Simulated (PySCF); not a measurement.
[Ag(NCH)3]2+ holds Ag(II), d9, at total charge +2. The structure is a model geometry with rigid ligands and bond lengths from ionic radii, not a minimum; coordination trigonal planar, point group D3h, metal–donor distances 2.18 Å.

Method (PySCF 2.14, density fitting): CASSCF(9,5) with orbitals averaged over all microstates of the shell, strongly contracted NEVPT2 on the averaged canonical orbitals; basis x2c-TZVPall on the metal, x2c-SVPall elsewhere; spin-free X2C; gas phase; spin-orbit coupling by state interaction with the mean-field operator over all roots.

CASSCF energies above the lowest CASSCF root:

| state | CASSCF / cm⁻¹ |
| --- | --- |
| 2E' | 0 |
| 2A1' | 5122 |
| 2E'' | 6814 |

How does dynamic correlation (SC-NEVPT2) move these states?


```json
{"state": "2E'", "NEVPT2 / cm⁻¹": "0", "shift / cm⁻¹": "0"}
{"state": "2A1'", "NEVPT2 / cm⁻¹": "6458", "shift / cm⁻¹": "+1336"}
{"state": "2E''", "NEVPT2 / cm⁻¹": "8632", "shift / cm⁻¹": "+1817"}
```

These are spin-free levels; spin-orbit coupling mixes and splits them, by more than some of the gaps here.

The geometry is a model, and the complex may not exist in this form. NEVPT2 lifts 2E'' from 6814 to 8632 cm⁻¹; on the d shell alone such lifts tend to overshoot.

Time and hardware: the PySCF run behind this (10 atoms in its input) needed 13 s on one thread of Arm Neoverse V1, with a peak memory of 0.39 GiB. The host was shared with other jobs.
